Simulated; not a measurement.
`C[SiH2][AlH][OH]` + H₂ → `[OH][AlH2]` + `C[SiH3]` at 600 K and 1 bar (hydrogenolysis of the Al–Si bond).

Program: an electronic-structure code. Geometries: PBE0-D4/def2-TZVP. ΔE: electronic, gas phase. CBS: MP2 limit from def2 TZ/QZ plus the TZ coupled-cluster correction, frozen cores. This one scheme is used for every species. One conformer a species, not always the lowest.

```json
{"species": "`C[SiH2][AlH][OH]`", "CCSD(T)/CBS energy (Eh)": "-648.58826", "H − E (kJ/mol)": "262.6", "S (J/(mol·K))": "466.5"}
{"species": "H₂", "CCSD(T)/CBS energy (Eh)": "-1.17544", "H − E (kJ/mol)": "43.9", "S (J/(mol·K))": "150.8"}
{"species": "`[OH][AlH2]`", "CCSD(T)/CBS energy (Eh)": "-319.03157", "H − E (kJ/mol)": "103.2", "S (J/(mol·K))": "300.4"}
{"species": "`C[SiH3]`", "CCSD(T)/CBS energy (Eh)": "-330.73916", "H − E (kJ/mol)": "199.7", "S (J/(mol·K))": "315.0"}
```

H − E and S are ideal-gas, rigid-rotor, harmonic terms from PBE0-D4/def2-TZVP, for one conformer and one mirror image of each species. For small species the MP2-based limit differs from directly extrapolated CCSD(T) by up to some mEh (0.8 for H₂); such offsets cancel only in part. 1 Eh = 2625.50 kJ/mol, R = 8.31446 J/(mol·K).

Q: By hand: ΔE, ΔH, ΔS and ΔG.

A: ΔE = (-319.03157) + (-330.73916) − (-648.58826) − (-1.17544) = -0.00703 Eh = -18.5 kJ/mol. Δ(H − E) = 103.2 + 199.7 − 262.6 − 43.9 = -3.6, so ΔH = -22.1 kJ/mol. ΔS = 300.4 + 315.0 − 466.5 − 150.8 = -1.9 J/(mol·K). ΔG = -22.1 − 600 × (-1.9)/1000 = -21.0 kJ/mol.

Q: By hand: the equilibrium constant, and the temperature at which ΔG would vanish if ΔH and ΔS stayed fixed.

A: log₁₀ K = −ΔG/(RT ln 10) = 1.8. ΔG = 0 at ΔH/ΔS = 11632 K, far beyond where these terms or the molecules hold.

The number of gas molecules stays the same, so ΔS is small and ΔH decides. A doubt of 5 kJ/mol in ΔE shifts log₁₀ K by 0.4 here. Other conformers and mirror images would add mixing entropy, several J/(mol·K) or more a flexible species. Modes under 60 cm⁻¹, often nearly free rotors, make the harmonic entropy too high. These are equilibria of isolated gas molecules and say nothing of rates. Largest T1 diagnostic: 0.012 (customary marks: 0.02 for closed shells, 0.045 for open ones).

Wall times of runs on species here (2 to 11 atoms): PBE0-D4/def2-TZVP relaxation (4 runs), 0.15 to 29 s each; PBE0-D4/def2-TZVP vibrational analysis (4 runs), 0.15 s to 2.4 min each. They ran on 2 to 4 threads of Arm Neoverse V2 or Intel Xeon Platinum 8488C (where recorded). Some hosts were shared, and the program was a development build.
